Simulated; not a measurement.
All-electron atom: S I in [He] 2s2 2p5.75 3s2 3p4 4s0.25 (fractional occupations, a model configuration).

All-electron calculation, non-relativistic Kohn-Sham, TPSS, spin-polarised, spherical densities, point nucleus; open shells are filled with parallel spins first; meta-GGA in the generalised Kohn-Sham scheme. Program: a radial shooting solver on a logarithmic mesh with Libxc functionals.

Energy parts (hartree):
| part | energy |
|---|---|
| total | -396.67375 |
| kinetic | 396.16711 |
| electron-nucleus | -941.15300 |
| Hartree | 173.64278 |
| exchange-correlation | -25.33064 |

Orbitals (lengths in bohr, moments of r in powers of bohr; <r^-3> diverges for s and p1/2; r(90%) holds 90 % of the orbital's charge):
1s up: occ. 1; eigenvalue (hartree) -88.79995; <1/r> 15.57; r(90%) 0.173; <r^4> 0.0004156
1s down: occ. 1; eigenvalue (hartree) -88.76994; <1/r> 15.57; r(90%) 0.173; <r^4> 0.0004151
2s up: occ. 1; eigenvalue (hartree) -8.06311; <1/r> 3.070; r(90%) 0.746; <r^4> 0.1325
2s down: occ. 1; eigenvalue (hartree) -8.01935; <1/r> 3.065; r(90%) 0.747; <r^4> 0.1325
2p up: occ. 3; eigenvalue (hartree) -6.05967; <1/r> 2.975; r(90%) 0.729; <r^-3> 81.59; <r^4> 0.1241
2p down: occ. 2.75; eigenvalue (hartree) -6.00774; <1/r> 2.970; r(90%) 0.730; <r^-3> 81.32; <r^4> 0.1243
3s up: occ. 1; eigenvalue (hartree) -0.75145; <1/r> 0.8276; r(90%) 2.50; <r^4> 16.73
3s down: occ. 1; eigenvalue (hartree) -0.66634; <1/r> 0.8214; r(90%) 2.54; <r^4> 17.97
3p up: occ. 3; eigenvalue (hartree) -0.35381; <1/r> 0.6973; r(90%) 3.04; <r^-3> 5.995; <r^4> 37.85
3p down: occ. 1; eigenvalue (hartree) -0.27769; <1/r> 0.6773; r(90%) 3.20; <r^-3> 5.682; <r^4> 47.07
4s up: occ. 0.25; eigenvalue (hartree) -0.03551; <1/r> 0.1753; r(90%) 11.6; <r^4> 7532

The highest occupied level is 4s up at -0.966 eV. The density falls to 0.001 e/bohr^3 at r = 4.00 bohr. Spin moment in Bohr magnetons: 2.5. The spin density at the nucleus is 0.2536 e/bohr^3 (1s -0.3189, 2s 0.3777, 3s 0.1012, 4s 0.0936), a Fermi contact field of 13.3 T. The electron density at the nucleus is 2676 e/bohr^3. Summed over all electrons, <r^2> = 42.82 bohr^2, which gives a Langevin (diamagnetic) susceptibility term of -33.9 x 10^-6 cm^3/mol. Virial ratio -V/T = 2.00128.

The run behind this took 0.25 s on one thread (processor not recorded).
